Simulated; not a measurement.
Task: Charge is removed step by step from the 3p up level of Al, starting from [Ne] 3s2 3p(up 1, down 0). Code: a radial shooting solver on a logarithmic mesh with Libxc functionals. Model: non-relativistic Kohn-Sham, r2SCAN, spin-polarised, spherical densities, point nucleus; meta-GGA in the generalised Kohn-Sham scheme. At the starting occupation the eigenvalue is -3.065 eV. Estimate the energy to remove one whole electron from this level, the eigenvalue at the end, and how far E(n) bends from a straight line.

Result: Delta-SCF 5.908 eV; final eigenvalue -8.875 eV; the deviation from the straight line is -0.727 eV at 0.5 electron removed, the largest on the grid computed. Slater's transition state (half an electron removed) gives 5.884 eV. Integrating minus the eigenvalue over the occupation (Janak's theorem) gives 5.908 eV. The mean slope of the eigenvalue, de/dn, is 5.81 eV per electron. Ionisation energy of Al in the NIST Atomic Spectra Database: 5.986 eV (measured).

Timing: 11 timed runs behind this took 0.1 to 0.12 s of wall time each (median 0.11 s), on one thread (processor not recorded).
